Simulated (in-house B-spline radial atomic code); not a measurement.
Successive ionisation energies of dubnium; each step leads to the configuration of the next row (after the last: [Kr] 4d3/2(4) 4d5/2(5)). Dirac energy differences include first-order Breit, QED and recoil terms. NIST's values go from ground level to ground level; the uncertainty of those that are theory runs from under 0.1 % in few-electron ions to several per cent in heavy many-electron ones. Computed with a B-spline radial code for spherical atoms: Dirac-Hartree-Fock, jj configuration that fills j = l - 1/2 first, finite nuclei.

For ions that NIST doesn't list, the configuration is carried over from the isoelectronic series.

A number in brackets counts the electrons of a j subshell.

```csv
ion,configuration,ionisation energy (eV),tabulated value (eV),tabulated kind,computed minus tabulated (eV),highest orbital,largest mean radius (bohr)
Db55+,[Kr] 4d10 4f5/2(4),3249.3,-,-,-,4f5/2,0.27475
Db56+,[Kr] 4d10 4f5/2(3),?,-,-,-,?,?
Db57+,[Kr] 4d10 4f5/2(2),?,-,-,-,?,?
Db58+,[Kr] 4d10 4f5/2(1),3528.6,-,-,-,4f5/2,0.27113
Db59+,[Kr] 4d10,3974.9,3975,tabulated theory,0,4d5/2,0.26993
```

(1) Fill in the row of Db56+.

(2) Fill in the row of Db57+.

Answers

(1) ionisation energy (eV): 3341.4; highest orbital: 4f5/2; largest mean radius (bohr): 0.27354.

(2) ionisation energy (eV): 3434.5; highest orbital: 4f5/2; largest mean radius (bohr): 0.27233.

Timing: 6 timed runs behind this took 0.53 to 1 s of wall time each (median 0.66 s), on one thread (processor not recorded).
